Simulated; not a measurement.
The same hydrogenolysis along the group O, S, Se.

Program: an electronic-structure code. Geometries: PBE0-D4/def2-TZVP. ΔE: electronic, gas phase. CBS: MP2 limit from def2 TZ/QZ plus the TZ coupled-cluster correction, frozen cores. This one scheme is used for every species. Functionals use def2-TZVPP. For Se outer-core shells are correlated without core-valence functions, which leaves a few kJ/mol of doubt a bond. Scalar relativity is left out up to krypton. Each species was taken in one conformer, which may not be the lowest.

```
                             reaction  B97M-V (eV)  ωB97M-V (eV)  CCSD(T)/def2-SVP (eV)  CCSD/CBS(def2) (eV)
       `BOC=C` + H₂ → `BO` + ethylene        -0.82         -0.83                  -0.85                -0.91
       `BSC=C` + H₂ → `BS` + ethylene        -0.52         -0.54                  -0.67                -0.59
`B[Se]C=C` + H₂ → `B[SeH]` + ethylene        -0.55         -0.55                  -0.68                -0.59
```

(1) Give the CCSD(T)/CBS values in the same order. (Best estimate.)

Largest T1 diagnostic: 0.015, for `BS`.

## Answers

(1) The program gave: -0.87, -0.52, -0.52 eV.

Wall times of runs on species here (2 to 9 atoms): CCSD(T)/def2-SVP single point (8 runs), 0.1 to 8 s each; PBE0-D4/def2-TZVP vibrational analysis (8 runs), 0.15 s to 2.9 min each. They ran on 2 to 4 threads of various AMD EPYC and Arm Neoverse processors (where recorded). Some hosts were shared, and the program was a development build.
